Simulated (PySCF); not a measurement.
**Spinor energies of Cm⁶¹⁺ (curium, charge +61)**

Start: [Ar] 3d10 4s2 4p5; 4p1/2 filled at m_j = -1/2, +1/2; 4p3/2 filled at m_j = -1/2, +1/2, +3/2. Calculated with PySCF 2.14 in an uncontracted even-tempered set (16 s from 11 bohr⁻², ratio 2.8; 14 p from 14 bohr⁻², ratio 2.8; 8 d from 25 bohr⁻², ratio 2.8; 4 f from 62 bohr⁻², ratio 3): generalised Hartree-Fock with the X2C-1e Hamiltonian and a Gaussian nucleus; one run each with spin-orbit coupling (SO) switched off, then screened by Boettger's factors.

| spinor shell | electrons | ε, spin-free (eV) | ε, screened SO (eV) | weight of nominal j (screened SO) | rms radius, screened SO (bohr) |
| --- | --- | --- | --- | --- | --- |
| 1s1/2 | 2 | -132770.2 | -132661.2 | 1.000 | 0.0143 |
| 2s1/2 | 2 | -28378.3 | -28341.3 | 1.000 | 0.0579 |
| 2p1/2 | 2 | -23952.7 | -27483.7 | 1.000 | 0.0483 |
| 2p3/2 | 4 | -23952.7 | -22733.4 | 1.000 | 0.0583 |
| 3s1/2 | 2 | -9903.2 | -9889.1 | 1.000 | 0.147 |
| 3p1/2 | 2 | -8657.5 | -9513.5 | 1.000 | 0.138 |
| 3p3/2 | 4 | -8657.5 | -8348.3 | 1.000 | 0.157 |
| 3d3/2 | 4 | -7651.6 | -7784.3 | 1.000 | 0.135 |
| 3d5/2 | 6 | -7651.6 | -7551.6 | 1.000 | 0.140 |
| 4s1/2 | 2 | -4697.7 | -4692.9 | 1.000 | 0.306 |
| 4p1/2 | 2 | -4251.6 | -4533.6 | 1.000 | 0.297 |
| 4p3/2 | 3 | -4251.6 | -4148.4 | 1.000 | 0.321 |

| quantity | spin-free | screened SO |
| --- | --- | --- |
| E (hartree) | -28086.69565 | -28205.25277 |
| M_J | 3/2 | 3/2 |
| ⟨J²⟩ | 3.750 | 3.750 |
| ⟨L²⟩ | 2.000 | 2.227 |
| ⟨S²⟩ | 0.750 | 0.977 |

Each row is a mean over spinors that exchange with the open shell spreads, by up to 17.787 eV (4s1/2).

Breit and QED terms are absent; they matter most for the inner s and p1/2 levels.

Densities and radii are taken from the X2C orbitals without a picture-change correction, which distorts them close to the nucleus.

Without spin-orbit coupling the j labels of p, d and f shells carry no meaning; the spin-free column gives the mean over the occupied spinors of each nl shell.

Time and hardware: of two timed runs behind this, the shorter took 4.7 s of wall time and the longer 4.8 s, on one thread of Intel Xeon 6975P-C. The hosts were shared, so the times are rough. Work shared with other runs, such as the integrals, isn't counted.
